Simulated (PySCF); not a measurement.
This PySCF input asks for the NMR shieldings of `Br/C(F)=C/OC1=CC1`, C$_{5}$H$_{4}$BrFO; the geometry comes from GFN2-xTB.

```python
import basis_set_exchange as bse
import numpy as np
from pyscf import gto, dft
from pyscf.prop import nmr

atoms = """
F     2.804401    1.821381    0.813457
C     2.470392    0.701412    0.174247
Br    3.922959   -0.151482   -0.664552
C     1.233454    0.212119    0.119317
O     0.186125    0.828376    0.724860
C    -1.002032    0.246008    0.599977
C    -2.278103    0.210431    0.840400
C    -1.713237   -0.923291    0.005185
H     1.036985   -0.705761   -0.420899
H    -3.150702    0.620152    1.279389
H    -1.909895   -0.951849   -1.062103
H    -1.599150   -1.908180    0.447283
"""
names = dict.fromkeys(["F", "C", "Br", "O", "H"], "pcSseg-1")
basis = {el: gto.basis.parse(bse.get_basis(n, elements=[el], fmt="nwchem")) for el, n in names.items()}
mol = gto.M(atom=atoms, basis=basis, charge=0, verbose=0)
mf = dft.RKS(mol, xc="PBE0")
mf.grids.level = 2
mf.grids.alignment = dft.numint.BLKSIZE   # the property module wants whole blocks of grid points
mf.conv_tol = 1e-9
mf.kernel()

calc = nmr.RKS(mf)   # GIAO
C = mf.mo_coeff
Co = C[:, mf.mo_occ > 0]
resp = mf.gen_response(singlet=True, hermi=2)
def vind(x):   # induced exchange potential for any number of trial vectors
    d = np.einsum("pi,xij,qj->xpq", C, 2 * x.reshape(-1, C.shape[1], Co.shape[1]), Co, optimize=True)
    return np.einsum("xpq,pi,qj->xij", resp(d - d.transpose(0, 2, 1)), C, Co, optimize=True).ravel()
mo1, _ = nmr.rhf.solve_mo1(calc, with_cphf=vind)
sigma = calc.kernel(mo1)
for i, s in enumerate(sigma):   # ppm
    w = np.linalg.eigvalsh((s + s.T) / 2)
    print("%2d %-2s iso %8.1f  s11 %8.1f  s22 %8.1f  s33 %8.1f" % (i, mol.atom_pure_symbol(i), w.mean(), *w))
```

**Question.** What does it print?

**Answer.** 
```
 0 F  iso    266.7  s11    221.3  s22    259.6  s33    319.4
 1 C  iso     35.0  s11    -25.5  s22     49.1  s33     81.4
 2 Br iso   2046.0  s11   1442.4  s22   1733.1  s33   2962.7
 3 C  iso     52.7  s11    -21.4  s22     89.5  s33     89.9
 4 O  iso    178.1  s11     76.1  s22    138.8  s33    319.4
 5 C  iso     44.1  s11    -86.6  s22     90.5  s33    128.4
 6 C  iso    115.5  s11     26.9  s22    146.4  s33    173.4
 7 C  iso    171.2  s11    137.4  s22    151.0  s33    225.2
 8 H  iso     25.1  s11     20.4  s22     23.2  s33     31.8
 9 H  iso     26.7  s11     23.5  s22     24.8  s33     31.7
10 H  iso     29.9  s11     25.4  s22     26.7  s33     37.7
11 H  iso     29.9  s11     25.4  s22     26.7  s33     37.7
```

These numbers come from an equivalent density-fitted implementation of the same equations, which agrees with the script to about 0.01 ppm for H and up to a few tenths of a ppm for heavy atoms, so last digits may differ.

Relativistic effects, spin–orbit coupling among them, are left out; they matter for Br and for the light atoms bonded to it.

Size and cost of the density-fitted run: 180 basis functions, 22 s wall time on 1 thread of an Arm Neoverse V2, shared host; peak memory 0.75 GiB.
